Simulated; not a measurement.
Bk3+, 94 electrons, occupied as [Rn] 5f7 7p1 (not the ground configuration).

Calculated with a radial shooting solver on a logarithmic mesh with Libxc functionals: scalar-relativistic Kohn-Sham, BLYP, spin-polarised, spherical densities, finite nucleus; open shells are filled with parallel spins first (spin-orbit coupling, left out, can overturn this in heavy ions); Fermi nuclear charge, rms radius 5.82 fm (estimated from 0.836 A^(1/3) + 0.57 fm).

Energy parts (eV):
total: -872057.30
kinetic: 1048786.60
electron-nucleus: -2225340.35
Hartree: 318646.17
exchange-correlation: -14149.71

Orbitals (lengths in bohr, moments of r in powers of bohr; r(90%) holds 90 % of the orbital's charge):
| orbital | occ. | eigenvalue (eV) | r(90%) | <r^4> |
|---|---|---|---|---|
| 1s up | 1 | -132106.2 | 0.0235 | 1.471e-07 |
| 1s down | 1 | -132106.2 | 0.0235 | 1.471e-07 |
| 2s up | 1 | -25247.34 | 0.0828 | 0.00001960 |
| 2s down | 1 | -25247.31 | 0.0828 | 0.00001959 |
| 2p up | 3 | -20581.10 | 0.0819 | 0.00001886 |
| 2p down | 3 | -20581.06 | 0.0819 | 0.00001886 |
| 3s up | 1 | -6510.794 | 0.201 | 0.0006891 |
| 3s down | 1 | -6509.843 | 0.201 | 0.0006890 |
| 3p up | 3 | -5231.186 | 0.212 | 0.0008568 |
| 3p down | 3 | -5230.183 | 0.212 | 0.0008566 |
| 3d up | 5 | -4207.335 | 0.200 | 0.0006666 |
| 3d down | 5 | -4206.544 | 0.200 | 0.0006664 |
| 4s up | 1 | -1736.929 | 0.420 | 0.01354 |
| 4s down | 1 | -1736.311 | 0.420 | 0.01354 |
| 4p up | 3 | -1319.632 | 0.460 | 0.01933 |
| 4p down | 3 | -1319.115 | 0.460 | 0.01931 |
| 4d up | 5 | -930.1538 | 0.487 | 0.02391 |
| 4d down | 5 | -929.5780 | 0.487 | 0.02386 |
| 4f up | 7 | -528.9736 | 0.495 | 0.02530 |
| 4f down | 7 | -528.0591 | 0.494 | 0.02519 |
| 5s up | 1 | -424.4280 | 0.847 | 0.2280 |
| 5s down | 1 | -421.4605 | 0.845 | 0.2256 |
| 5p up | 3 | -292.1616 | 0.965 | 0.3807 |
| 5p down | 3 | -288.3711 | 0.962 | 0.3766 |
| 5d up | 5 | -161.0118 | 1.14 | 0.7342 |
| 5d down | 5 | -156.5856 | 1.14 | 0.7313 |
| 6s up | 1 | -90.6221 | 1.83 | 4.901 |
| 6s down | 1 | -86.7812 | 1.85 | 5.147 |
| 6p up | 3 | -57.3976 | 2.25 | 11.23 |
| 6p down | 3 | -54.6266 | 2.30 | 12.12 |
| 5f up | 7 | -40.9683 | 1.73 | 4.022 |
| 5f down | 0 | -36.6590 | 1.79 | 4.675 |
| 7p up | 1 | -19.5943 | 5.06 | 288.0 |

The highest occupied level is 7p up at -19.594 eV. The configuration is held as typed, so some empty levels lie below it. The density falls to 0.001 e/bohr^3 at r = 4.44 bohr. Summed over all electrons, <r^2> = 60.56 bohr^2, which gives a Langevin (diamagnetic) susceptibility term of -48 x 10^-6 cm^3/mol. Spin moment in Bohr magnetons: 8. The spin density at the nucleus is -23.5 e/bohr^3 (1s -0.4, 2s -3.8, 3s -28.2, 4s 27.0, 5s -102.7, 6s 84.5). The electron density at the nucleus is 1.055e+07 e/bohr^3 (large components only).

Run time: the run behind this needed 0.47 s of wall time on one thread (processor not recorded).
